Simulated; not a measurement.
Results of a calculation; reference values are marked as such.
Species: Pt2+. Configuration: [Kr] 4d10 4f14 5s1 5p6 5d8 6p1 (not the ground configuration). Level of theory: Dirac Kohn-Sham, PBE, spin-unpolarised, spherical densities, point nucleus; open shells fill j = l - 1/2 first (a radial shooting solver on a logarithmic mesh with Libxc functionals).

Radial electron density D(r) = 4 pi r^2 rho(r):

r (bohr),D(r) (e/bohr)
0.001194,13.09
0.001391,16.29
0.001619,20.18
0.001885,24.85
0.002194,30.39
0.002554,36.87
0.002973,44.33
0.003461,52.72
0.004062,62.44
0.004729,72.26
0.005505,82.24
0.006409,91.84
0.007461,100.4
0.008686,107.1
0.01011,111.3
0.01177,112.6
0.01381,110.8
0.01608,106.9
0.01872,102.5
0.02179,99.68
0.02537,100.8
0.02954,107.1
0.03439,118.1
0.04003,131.2
0.04698,141.8
0.05469,144.3
0.06367,137.7
0.07412,125.5
0.08629,115.3
0.1005,114.1
0.1169,122.7
0.1361,132.8
0.1598,131.8
0.186,114.9
0.2165,90.78
0.2521,74.70
0.2934,74.51
0.3416,83.19
0.3977,86.29
0.463,76.06
0.5433,55.85
0.6325,37.81
0.7363,26.66
0.8572,21.52
0.9979,18.63
1.162,15.41
1.352,11.51
1.574,7.744
1.848,4.669
2.151,2.727
2.504,1.539
2.915,0.8428
3.394,0.4390
3.951,0.2085
4.599,0.08522
5.354,0.02806
6.283,0.006419
7.315,0.001113
8.516,0.0001299

D(r) has 4 maxima, at r = 0.0116, 0.0530, 0.146, 0.385 bohr, and minima at 0.0227, 0.0942, 0.271 bohr, inside which lie 2.02, 11.04, 29.97 electrons.

The run behind this took 0.25 s on one thread (processor not recorded).
